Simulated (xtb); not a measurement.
C$_{4}$H$_{14}$Al$_{2}$O$_{2}$, singlet, geometry from GFN2-xTB (such geometries of metal compounds can be far from the true shape); GFN1-xTB run with xtb 6.7.1.

Input for xtb:
```
$ xtb mol.xyz --gfn 1 --json

# file mol.xyz
22

Al     1.39945989     0.03024722    -0.00093552
Al    -1.39945989    -0.03024722     0.00093552
O     -0.02594587     1.20046310     0.00049791
H     -0.04655351     2.15390639    -0.00009484
C      2.32675737     0.04789795     1.76131640
H      2.99709786    -0.81021845     1.85383065
H      1.68453308     0.03902273     2.64616284
H      2.96914623     0.92740210     1.85077888
C      2.32429823     0.05262761    -1.76442556
H      3.00396762    -0.79830224    -1.85477182
H      2.95681205     0.93890324    -1.85781076
H      1.68110833     0.03372054    -2.64841273
O      0.02594587    -1.20046310    -0.00049791
H      0.04655351    -2.15390639     0.00009484
C     -2.32429823    -0.05262761     1.76442556
H     -2.95681205    -0.93890324     1.85781076
H     -3.00396762     0.79830224     1.85477182
H     -1.68110833    -0.03372054     2.64841273
C     -2.32675737    -0.04789795    -1.76131640
H     -2.96914623    -0.92740210    -1.85077888
H     -1.68453308    -0.03902273    -2.64616284
H     -2.99709786     0.81021845    -1.85383065
```

Q: What does xtb print? Leave out banner, timings and long lists.

A: 
```
   ID    Z sym.   atoms
    1   13 Al     1, 2
    2    8 O      3, 13
    3    1 H      4, 6-8, 10-12, 14, 16-18, 20-22
    4    6 C      5, 9, 15, 19

           -------------------------------------------------
          |                Calculation Setup                |
           -------------------------------------------------

           -------------------------------------------------
          |                 G F N 1 - x T B                 |
           -------------------------------------------------

          ...................................................
          :                      SETUP                      :
          :.................................................:
          :  # basis functions                  72          :
          :  # atomic orbitals                  70          :
          :  # shells                           46          :
          :  # electrons                        48          :
          :  # halogen bonds                     0          :
          :  max. iterations                   250          :
          :  Hamiltonian                  GFN1-xTB          :
          :  restarted?                      false          :
          :  GBSA solvation                  false          :
          :  PC potential                    false          :
          :  electronic temp.          300.0000000     K    :
          :  accuracy                    1.0000000          :
          :  -> integral cutoff          0.2500000E+02      :
          :  -> integral neglect         0.1000000E-07      :
          :  -> SCF convergence          0.1000000E-05 Eh   :
          :  -> wf. convergence          0.2000000E-04 e    :
          :  Broyden damping             0.4000000          :
          :  net charge                          0          :
          :  unpaired electrons                  0          :
          ...................................................

 iter      E             dE          RMSdq      gap      omega  full diag
   1    -28.3902995 -0.283903E+02  0.736E+00    5.17       0.0  T
   2    -28.3951981 -0.489858E-02  0.441E+00    5.10       1.0  T
   3    -28.3960450 -0.846911E-03  0.276E-01    5.06       1.0  T
   4    -28.3962660 -0.221034E-03  0.604E-02    5.04       1.0  T
   5    -28.3962919 -0.258417E-04  0.667E-03    5.05       3.2  T
   6    -28.3962922 -0.297600E-06  0.243E-03    5.05       8.8  T
   7    -28.3962922 -0.372655E-07  0.229E-04    5.05      93.0  T
[...]
         :: total energy             -28.130871203254 Eh    ::
[...]
    22H     0.03235  0.08639   0.968  0.000  0.000

Wiberg/Mayer (AO) data.
largest (>0.10) Wiberg bond orders for each atom

 ---------------------------------------------------------------------------
     #   Z sym  total        # sym  WBO       # sym  WBO       # sym  WBO
 ---------------------------------------------------------------------------
     1  13 Al   3.379 --     9 C    0.908     5 C    0.908     3 O    0.611
                            13 O    0.611
     2  13 Al   3.379 --    15 C    0.908    19 C    0.908    13 O    0.611
                             3 O    0.611
     3   8 O    2.188 --     4 H    0.864     1 Al   0.611     2 Al   0.611
     4   1 H    0.882 --     3 O    0.864
     5   6 C    3.912 --     7 H    0.943     8 H    0.943     6 H    0.943
                             1 Al   0.908     9 C    0.133
     6   1 H    1.000 --     5 C    0.943
     7   1 H    0.997 --     5 C    0.943
     8   1 H    1.000 --     5 C    0.943
     9   6 C    3.912 --    12 H    0.943    10 H    0.943    11 H    0.943
                             1 Al   0.908     5 C    0.133
    10   1 H    1.000 --     9 C    0.943
    11   1 H    1.000 --     9 C    0.943
    12   1 H    0.997 --     9 C    0.943
    13   8 O    2.188 --    14 H    0.864     2 Al   0.611     1 Al   0.611
    14   1 H    0.882 --    13 O    0.864
    15   6 C    3.912 --    18 H    0.943    17 H    0.943    16 H    0.943
                             2 Al   0.908    19 C    0.133
    16   1 H    1.000 --    15 C    0.943
    17   1 H    1.000 --    15 C    0.943
    18   1 H    0.997 --    15 C    0.943
    19   6 C    3.912 --    21 H    0.943    20 H    0.943    22 H    0.943
                             2 Al   0.908    15 C    0.133
    20   1 H    1.000 --    19 C    0.943
    21   1 H    0.997 --    19 C    0.943
    22   1 H    1.000 --    19 C    0.943
 ---------------------------------------------------------------------------

Topologies differ in total number of bonds
Writing topology from bond orders to xtbtopo.mol

 dipole moment from electron density (au)
     X       Y       Z
   0.0000   0.0000   0.0000  total (Debye):    0.000

           -------------------------------------------------
          | TOTAL ENERGY              -28.130871203254 Eh   |
          | GRADIENT NORM               0.034180595278 Eh/α |
          | HOMO-LUMO GAP               5.054155814906 eV   |
           -------------------------------------------------

normal termination of xtb
```
